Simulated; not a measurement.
```yaml
crystal:
  periodic: [false, false, false]
  atoms:
    - {symbol: W, position_ang: [0.145859, 0.221065, -0.785724]}
    - {symbol: C, position_ang: [1.371908, 0.863215, 1.100322]}
    - {symbol: C, position_ang: [0.174880, 1.610453, 1.095043]}
    - {symbol: C, position_ang: [-1.182544, 1.130033, 1.084697]}
    - {symbol: C, position_ang: [-1.625693, -0.206595, 1.035532]}
    - {symbol: C, position_ang: [-0.888659, -1.417388, 1.188241]}
    - {symbol: C, position_ang: [0.525079, -1.548017, 1.015435]}
    - {symbol: C, position_ang: [1.533381, -0.567571, 1.078929]}
    - {symbol: H, position_ang: [2.300622, 1.442313, 1.070881]}
    - {symbol: H, position_ang: [0.288228, 2.699010, 1.063263]}
    - {symbol: H, position_ang: [-1.953495, 1.900296, 0.997227]}
    - {symbol: H, position_ang: [-2.710468, -0.323998, 0.936273]}
    - {symbol: H, position_ang: [-1.466692, -2.344925, 1.190215]}
    - {symbol: H, position_ang: [0.892028, -2.573673, 0.898814]}
    - {symbol: H, position_ang: [2.563236, -0.923779, 0.988844]}
    - {symbol: C, position_ang: [1.677068, -0.079241, -2.051157]}
    - {symbol: O, position_ang: [2.565117, -0.222542, -2.763518]}
    - {symbol: C, position_ang: [-0.791546, 1.475982, -2.048433]}
    - {symbol: O, position_ang: [-1.310078, 2.213570, -2.757477]}
    - {symbol: C, position_ang: [-0.792160, -1.259735, -1.876493]}
    - {symbol: O, position_ang: [-1.316040, -2.088487, -2.460923]}
basis:
  gaussian: {orbitals: def2-TZVP, initial_orbitals: start.molden}
total_charge: 1
magnetization: {spin_polarized: true, initial_magnetization: 2}
hamiltonian: {xc: pbe0, dispersion: d4}
scf: {omitted_lower_state_checks: [starts]}
output: {orbitals: {seedname: orbitals}}
```

The file start.molden holds the orbitals of an earlier run on this structure, at another level or in another basis.

```sh
$ dft run in.yaml --threads 4 --pin off --events-out ev --progress --plain --max-ram 6963MiB
```

(1) Does this run fit into the memory that it is given?

Answers

(1) No. It has 485 basis functions, and the program plans for 8 GiB where 7 GiB are given.

The PBE0-D4/def2-TZVP single point behind this (21 atoms in its input) lasted 12 s of wall time on 4 threads of Arm Neoverse V2. The host was shared, and the program was a development build.
